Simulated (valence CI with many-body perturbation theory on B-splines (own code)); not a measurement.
# Ds XXX: one-electron terms

Computed by valence CI with perturbative core correlation (CI+MBPT): three valence electrons over a frozen Dirac-Fock core [Xe] 4f14 5d10, a basis of 8 s, 8 p, 9 d, 9 f, 6 g, 3 h, 2 i functions for each j, with the one-electron correlation potential Σ1 (screened to all orders), the two-electron term Σ2, the three-electron term Σ3, Breit, model QED; selected single and double excitations, second order for the rest, scaled by the run's own slope (own B-spline code, finite nucleus).

No measured spectrum was set against this ion. As an estimate, large intervals hold to a few tenths of a per cent, small ones and those within an open d or f shell to about a per cent. Core correlation moves these levels by up to 11000 cm⁻¹, and in measured spectra 5 to 20 % of such shifts remained as error; rates that hang on mixing are uncertain with them. The start configuration was taken from a lighter ion of the sequence.

These are the spectroscopic orbitals of the CI (the correlating ones are not listed), shaped by the core and the other valence electrons. h is the expectation value of the core's Dirac-Fock operator, without the valence repulsion; Σ1 is computed up to l = 3 at one energy for each symmetry, that of its lowest orbital but kept below the first core excitation, so for empty shells it is not the orbital's own correlation shift; Breit and QED include the response of the core.

```
Orbital  h (hartree)  Σ1 (cm⁻¹)  Breit (cm⁻¹)  QED (cm⁻¹)  ⟨r⟩ (bohr)
  6s1/2      -30.648     -27755          6721        5389      0.8165
  7s1/2       -19.51      -9197          3321        2634       1.278
  8s1/2      -13.588      -4474          1852        1493       1.837
  6p1/2      -28.832     -28867         10255        1000      0.8425
  7p1/2      -18.563      -9571          5172         503       1.317
  8p1/2      -13.026      -4693          2878         290       1.890
  6p3/2      -25.893     -23277          3838        1020      0.9442
  7p3/2      -17.064      -8518          2070         550       1.435
  8p3/2      -12.143      -4303          1480         326       2.030
  6d3/2      -23.181     -18126          3030        -248      0.9997
  7d3/2      -15.574      -7500          1672        -131       1.521
  8d3/2      -11.234      -4033          1024       -78.3       2.142
  6d5/2      -22.685     -16481          1846       -56.0       1.024
  7d5/2      -15.306      -7007          1033       -27.0       1.549
  8d5/2      -11.071      -3813           660       -15.4       2.175
  5f5/2      -31.312     -25325          1157        -847      0.6129
  6f5/2      -19.378     -12506           686        -305       1.107
  5f7/2      -31.017     -24035          -375        -611      0.6214
  6f7/2      -19.241     -12343          71.4        -212       1.117
  5g7/2      -23.574                    -1251        -378      0.6767
  5g9/2      -23.539                    -1808        -324      0.6797
```

Among the shells of the start configuration 5f1 6s2, Σ1 is largest in size for 6s1/2, where it is 0.41 % of h.

Lowest root of each symmetry, sizes in configuration state functions:

| J | Parity | Roots | Reference | Variational | Second order | Change by selected CI (cm⁻¹) | Change by second order (cm⁻¹) |
| --- | --- | --- | --- | --- | --- | --- | --- |
| 1/2 | even | 3 | 34 | 4902 | 11252 | -6847 | -2 |
| 3/2 | even | 4 | 61 | 7999 | 25203 | -4302 | -3 |
| 5/2 | even | 4 | 77 | 9770 | 37817 | -5034 | -4 |
| 7/2 | even | 4 | 78 | 10374 | 41572 | -3446 | -3 |
| 9/2 | even | 4 | 69 | 10137 | 36929 | -4448 | -3 |
| 11/2 | even | 3 | 50 | 8462 | 31534 | -3800 | -3 |
| 13/2 | even | 2 | 33 | 6362 | 25611 | -4351 | -4 |
| 1/2 | odd | 2 | 21 | 3439 | 8338 | -5187 | -2 |
| 3/2 | odd | 6 | 40 | 6917 | 17041 | -4528 | -2 |
| 5/2 | odd | 8 | 45 | 10533 | 24460 | -5264 | -2 |
| 7/2 | odd | 7 | 44 | 10861 | 36540 | -3816 | -3 |
| 9/2 | odd | 7 | 38 | 9362 | 17595 | -2826 | -1 |
| 11/2 | odd | 5 | 28 | 7995 | 28285 | -2401 | -1 |
| 13/2 | odd | 3 | 16 | 6177 | 19646 | -2978 | -2 |
| 15/2 | odd | 3 | 9 | 4804 | 19025 | -3258 | -2 |
| 17/2 | odd | 1 | 2 | 2814 | 11495 | -3576 | -2 |

The run behind this took 3.1 min of wall time on one thread of Intel Xeon at 2.3 GHz. The host was shared with other jobs.
